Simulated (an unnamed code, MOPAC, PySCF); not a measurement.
Torsion N1–Sn2–O3–H6 in H3NOSn (SMILES [NH2][Sn][OH]); at each angle all else is relaxed with GFN2-xTB, and the levels are single points there.
Geometry at 0° (charge 0, multiplicity 1):
```xyz
6

N     -1.1940    -0.0365     0.1780
Sn     0.4440    -1.1486     0.7510
O      1.8260    -0.1796    -0.3854
H     -2.1441    -0.1607     0.4996
H     -1.2001     0.7349    -0.4762
H      1.6262     0.5534    -0.9625
```

On the grid 0° to 330°, 270° is the highest and 0° the lowest point at MP2/CBS(def2-TZVPP, def2-QZVPP) + ΔCCSD(T)/def2-TZVPP.

Cores are frozen in the correlated methods. Filled d and f shells under p-block atoms count as core. CBS(a, b) extrapolates the correlation energy as X⁻³ and adds the Hartree–Fock energy of set b. Rows in 3-21G, LANL2DZ, STO-3G carry no dispersion term and start afresh at each structure; the Pople sets are all-electron and without relativity. LANL2DZ brings its own core potentials from Na on. The state reached by AM1, PM3, PM6, PM7 isn't checked; PM7 holds dispersion and hydrogen-bond terms.

Codes used: unnamed code (Gaussian orbitals); MOPAC for AM1, PM3, PM6, PM7 (differences of heats of formation); PySCF for 3-21G rows, LANL2DZ rows, STO-3G rows, the dispersion terms.  In def2 rows elements past Kr take small-core potentials, without spin–orbit coupling.

Other levels give for the energy at 270° less that at 0°: PBE/def2-TZVPP 192.5; B3LYP/def2-TZVPP 182.7; B3LYP-D3(BJ)/def2-TZVPP 187.0; wB97M-V/def2-TZVPP 194.0; MP2/CBS(def2-TZVPP, def2-QZVPP) + ΔCCSD(T)/def2-TZVPP 181.2 meV.

Problem. What do these common cheap choices give for the same quantity: AM1, PM3, PM6, PM7, HF/STO-3G, HF/3-21G, B3LYP/3-21G, B3LYP/LANL2DZ?

Solution. AM1 117.1; PM3 167.2; PM6 196.2; PM7 63.0; HF/STO-3G 477.8; HF/3-21G 173.4; B3LYP/3-21G 192.3; B3LYP/LANL2DZ 120.3 meV. They span 63.0 to 477.8 meV.

The unnamed code is a quantum-chemistry and plane-wave program.
